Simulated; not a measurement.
Input (FCI/cc-pVDZ):

Input:
```yaml
crystal:
  periodic: [false, false, false]
  atoms:
    - {symbol: Ga, position_ang: [0.00000000, 0.00000000, 0.00000000]}
basis:
  gaussian:
    orbitals: cc-pVDZ
magnetization: {spin_polarized: true, initial_magnetization: 1}
correlation: {method: fci, electrons: outside_noble_gas}
scf: {lower_state_search: full}
```

Output:

```
Functional definition: HF
integrals: 0.01 GiB planned
245 factors; integrals over basis functions are off by at most 3.6e-8 eV
mean field: 0.06 GiB planned
mean field evaluation 1: about -52332.5617 eV, gradient 2.8e0 eV
mean field evaluation 2: about -52332.5619 eV, gradient 2.8e0 eV
mean field evaluation 4: about -52332.7258 eV, gradient 1.2e-1 eV
mean field evaluation 8: about -52332.7257 eV, gradient 1.2e-6 eV
mean field evaluation 16: about -52332.7257 eV, gradient 1.0e-6 eV
mean field evaluation 32: about -52332.7255 eV, gradient 1.5e-1 eV
mean field evaluation 64: about -52327.4413 eV, gradient 4.9e-6 eV
mean field -52332.72568803 eV, -1923.1921966396 hartree, gradient 4.2e-6 eV, S^2 0.760002; 6 other end points of the search recorded, 0 dependent functions left out
14 core orbitals not correlated
reference -52332.64754049 eV, -1923.1893247706 hartree; 2, 1 occupied and 11, 12 virtual orbitals, 245 factors
configuration interaction: 0.00 GiB planned
state -52333.92788249 eV, -1923.2363764710 hartree
Total energy: -52333.92788249 eV, -1923.2363764710 hartree
```
